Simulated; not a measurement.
Results of a calculation; reference values are marked as such.
Species: Cm3+. Configuration: [Rn] 5f6 7p1 (not the ground configuration). Code: a radial shooting solver on a logarithmic mesh with Libxc functionals. Model: scalar-relativistic Kohn-Sham, HCTH/407, spin-polarised, spherical densities, finite nucleus; open shells are filled with parallel spins first (spin-orbit coupling, left out, can overturn this in heavy ions); Fermi nuclear charge, rms radius 5.8153 fm. Some entries of the table are withheld. Estimate them.

orbital,occ.,eigenvalue (eV),<r^2> (bohr^2),<r> (bohr)
1s up,1,-128701.8,0.0002319,0.01281
1s down,1,-128701.8,0.0002319,0.01281
2s up,1,-24513.38,0.003442,0.05372
2s down,1,-24513.33,0.003442,0.05372
2p up,3,-20076.93,0.003148,0.05064
2p down,3,-20076.88,0.003148,0.05064
3s up,1,-6306.705,0.02205,0.1387
3s down,1,-6305.853,0.02205,0.1387
3p up,3,-5086.810,0.02403,0.1438
3p down,3,-5085.914,0.02403,0.1438
3d up,5,-4093.934,0.02007,0.1311
3d down,5,-4093.218,0.02007,0.1311
4s up,1,-1675.804,0.1007,0.2988
4s down,1,-1675.233,0.1007,0.2988
4p up,3,-1277.414,0.1188,0.3235
4p down,3,-1276.922,0.1188,0.3235
4d up,5,-899.6610,0.1288,0.3347
4d down,5,-899.1140,0.1287,0.3346
4f up,7,-507.8649,0.1245,0.3268
4f down,7,-507.0261,0.1243,0.3267
5s up,1,-409.3974,0.4202,0.6133
5s down,1,-406.6215,0.4178,0.6115
5p up,3,-283.5224,0.5367,0.6918
5p down,3,-279.9039,0.5329,0.6892
5d up,5,-157.0004,0.7282,0.8014
5d down,5,-152.6003,0.7233,0.7983
6s up,1,-89.2925,1.919,1.313
6s down,1,-85.0729,1.972,1.330
6p up,3,-57.1852,2.811,(1)
6p down,3,-54.2596,2.966,(2)
5f up,6,-40.9880,1.513,1.130
5f down,0,-36.5047,1.617,1.160
7p up,1,(3),15.03,3.691
7p down,0,(4),9.845,3.007

Answer. 
(1) 6p up <r> (bohr): 1.586
(2) 6p down <r> (bohr): 1.627
(3) 7p up eigenvalue (eV): -19.3986
(4) 7p down eigenvalue (eV): -17.1643

Timing: the calculation behind this took 0.45 s on one thread (processor not recorded).
